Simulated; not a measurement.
Values are calculated unless marked as measured or tabulated.
Species: Bh. Configuration: [Rn] 5f14 6d5 7s2. Level of theory: Dirac Kohn-Sham, BLYP, spin-unpolarised, spherical densities, finite nucleus; open shells fill j = l - 1/2 first; Fermi nuclear charge, rms radius 5.97 fm (estimated from 0.836 A^(1/3) + 0.57 fm) (a radial shooting solver on a logarithmic mesh with Libxc functionals).

Normalised radial functions P(r) = r R(r) (large component), r in bohr:

| r | 6p3/2 | 5f5/2 | 5f7/2 |
|---|---|---|---|
| 0.001934 | 0.0075 | 0.0000 | 0.0000 |
| 0.002269 | 0.0099 | 0.0000 | 0.0000 |
| 0.002663 | 0.0130 | 0.0000 | 0.0000 |
| 0.0031 | 0.0168 | 0.0000 | 0.0000 |
| 0.003638 | 0.0219 | 0.0000 | 0.0000 |
| 0.00427 | 0.0284 | 0.0000 | 0.0000 |
| 0.004971 | 0.0361 | 0.0000 | 0.0000 |
| 0.005833 | 0.0461 | 0.0001 | 0.0000 |
| 0.006845 | 0.0584 | 0.0001 | 0.0001 |
| 0.007969 | 0.0724 | 0.0002 | 0.0001 |
| 0.009352 | 0.0897 | 0.0004 | 0.0003 |
| 0.01097 | 0.1093 | 0.0007 | 0.0005 |
| 0.01278 | 0.1298 | 0.0012 | 0.0008 |
| 0.01499 | 0.1520 | 0.0020 | 0.0015 |
| 0.01759 | 0.1730 | 0.0034 | 0.0026 |
| 0.02048 | 0.1893 | 0.0055 | 0.0044 |
| 0.02404 | 0.1987 | 0.0093 | 0.0076 |
| 0.02821 | 0.1955 | 0.0154 | 0.0129 |
| 0.03284 | 0.1761 | 0.0245 | 0.0209 |
| 0.03853 | 0.1344 | 0.0394 | 0.0342 |
| 0.04522 | 0.0689 | 0.0621 | 0.0549 |
| 0.05264 | -0.0126 | 0.0938 | 0.0840 |
| 0.06178 | -0.1093 | 0.1408 | 0.1279 |
| 0.0725 | -0.1998 | 0.2050 | 0.1884 |
| 0.08508 | -0.2593 | 0.2877 | 0.2675 |
| 0.09904 | -0.2634 | 0.3814 | 0.3583 |
| 0.1162 | -0.1950 | 0.4886 | 0.4641 |
| 0.1364 | -0.0541 | 0.5896 | 0.5661 |
| 0.1588 | 0.1194 | 0.6584 | 0.6394 |
| 0.1863 | 0.2874 | 0.6747 | 0.6645 |
| 0.2187 | 0.3698 | 0.6053 | 0.6079 |
| 0.2546 | 0.3184 | 0.4425 | 0.4595 |
| 0.2987 | 0.1214 | 0.1696 | 0.2019 |
| 0.3506 | -0.1635 | -0.1810 | -0.1368 |
| 0.4081 | -0.4127 | -0.5389 | -0.4892 |
| 0.4789 | -0.5349 | -0.8777 | -0.8302 |
| 0.562 | -0.4398 | -1.1158 | -1.0782 |
| 0.6543 | -0.1584 | -1.2139 | -1.1908 |
| 0.7678 | 0.2487 | -1.1818 | -1.1757 |
| 0.901 | 0.6417 | -1.0417 | -1.0507 |
| 1.049 | 0.9018 | -0.8512 | -0.8705 |
| 1.231 | 1.0049 | -0.6346 | -0.6594 |
| 1.445 | 0.9426 | -0.4362 | -0.4616 |
| 1.682 | 0.7792 | -0.2832 | -0.3056 |
| 1.973 | 0.5636 | -0.1653 | -0.1828 |
| 2.316 | 0.3604 | -0.0881 | -0.1003 |
| 2.718 | 0.2030 | -0.0424 | -0.0500 |
| 3.164 | 0.1038 | -0.0191 | -0.0234 |
| 3.713 | 0.0443 | -0.0072 | -0.0093 |
| 4.357 | 0.0159 | -0.0024 | -0.0032 |
| 5.072 | 0.0051 | -0.0007 | -0.0010 |
| 5.952 | 0.0012 | -0.0002 | -0.0002 |
| 6.985 | 0.0002 | 0.0000 | 0.0000 |
| 8.132 | 0.0000 | 0.0000 | 0.0000 |
| 9.543 | 0.0000 | 0.0000 | 0.0000 |

6p3/2: eigenvalue -37.068 eV, 4 radial nodes at r = 0.0515, 0.143, 0.321, 0.698 bohr, <r> = 1.41 bohr, 90 % of the charge inside 2.03 bohr. 5f5/2: eigenvalue -36.756 eV, 1 radial node at r = 0.324 bohr, <r> = 0.823 bohr, 90 % of the charge inside 1.26 bohr. 5f7/2: eigenvalue -32.674 eV, 1 radial node at r = 0.330 bohr, <r> = 0.845 bohr, 90 % of the charge inside 1.30 bohr.

The run behind this took 0.24 s of wall time on one thread (processor not recorded).
